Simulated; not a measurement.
Consider the redistribution: `[NH2][GaH][CH]=O` + `C[SiH](O)CF` → `[CH3][GaH][NH2]` + `O=C[SiH](O)CF`.

Calculated with an electronic-structure code (gas phase, PBE0-D4/def2-TZVP geometries, no zero-point term in ΔE). CBS: MP2 limit from def2 TZ/QZ plus the TZ coupled-cluster correction, frozen cores. Functionals use def2-TZVPP. For Ga outer-core shells are correlated without core-valence functions, which leaves a few kJ/mol of doubt a bond. Scalar relativity is left out up to krypton. One conformer a species, not always the lowest.

```tsv
level	ΔE (kJ/mol)
r2SCAN	7.9
CCSD(T)/def2-TZVPP	5.3
```

(1) What does CCSD(T)/CBS give? (Estimate.)

Largest T1 diagnostic among the species: 0.016.

Answers

(1) Computed: +3.2 kJ/mol. The listed levels differ from it by 4.7, 2.1 kJ/mol.

CCSD(T)/CBS has its own doubt, a few kJ/mol and more with outer-core shells, so smaller differences from it don't rank the levels.

Wall times of runs on species here: PBE0-D4/def2-TZVP vibrational analysis (3 runs), 93 s to 2.9 min each. They ran on 2 to 4 threads of Intel Xeon Platinum 8259CL or Intel Xeon Platinum 8488C (where recorded). Some shared hosts; development build.
